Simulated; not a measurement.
Species: Bi V. Configuration: [Xe] 4f14 5d10 5f1 (not the ground configuration). Method: scalar-relativistic Kohn-Sham, RPBE, spin-unpolarised, spherical densities, finite nucleus; Fermi nuclear charge, rms radius 5.5211 fm; computed with a radial shooting solver on a logarithmic mesh with Libxc functionals.

Local quantities along the radius. ELF = 1/(1 + alpha^2) is the electron localisation function; alpha = (tau - tau_W)/tau_unif compares the Pauli kinetic energy density with that of the uniform gas; s = |grad rho|/(2 (3 pi^2)^(1/3) rho^(4/3)) is the reduced gradient; -r V(r) is the screened charge that the Kohn-Sham potential presents (atomic units). tau is taken from the large components.

r (bohr)    ELF    alpha       s  -r V(r)
0.001301  0.999  0.02439  0.8061    82.34
0.001763  0.999  0.02806  0.7169    82.07
0.00239   0.999  0.03396  0.6573    81.72
0.003265  0.998  0.04417  0.6231    81.24
0.004424  0.996  0.06208  0.6139    80.61
0.005996  0.991  0.09693  0.6284    79.77
0.008126  0.971   0.1721  0.6657    78.68
0.0111    0.887   0.3569  0.7169    77.24
0.01505   0.625   0.7748  0.7275    75.42
0.02039   0.357    1.343  0.5827    73.13
0.02786   0.406    1.210  0.3355    70.22
0.03776   0.662   0.7150  0.2904    66.78
0.05117   0.733   0.6038  0.4009    62.59
0.06935   0.493    1.013  0.4745    57.62
0.09474   0.373    1.295  0.2686    51.79
0.1284    0.662   0.7152  0.2459    45.55
0.174     0.626   0.7723  0.4503    38.82
0.2377    0.288    1.573  0.3199    31.63
0.3222    0.629   0.7683  0.1829    24.91
0.4366    0.677   0.6900  0.4337    18.77
0.5918    0.336    1.406  0.5643    13.80
0.8085    0.519   0.9620  0.3416    10.05
1.096     0.694   0.6641  0.5354    7.445
1.485     0.451    1.103  0.9537    5.847
2.029     0.083    3.325   1.667    4.968
2.749     0.009    10.60   1.889    4.649
3.726     0.005    14.76   2.241    4.449
5.05      0.001    28.72   4.810    4.470
6.899     0.000    131.3   16.43    4.224

On this mesh the ELF has minima near r = 0.024, 0.081, 0.24, 0.69 bohr, which separate the shells, and maxima near 0.044 (0.73), 0.15 (0.71), 0.38 (0.72), 1.1 (0.69).

Time and hardware: the calculation behind this took 0.12 s on one thread of Intel Xeon 6975P-C. The host was shared, so the time is rough.
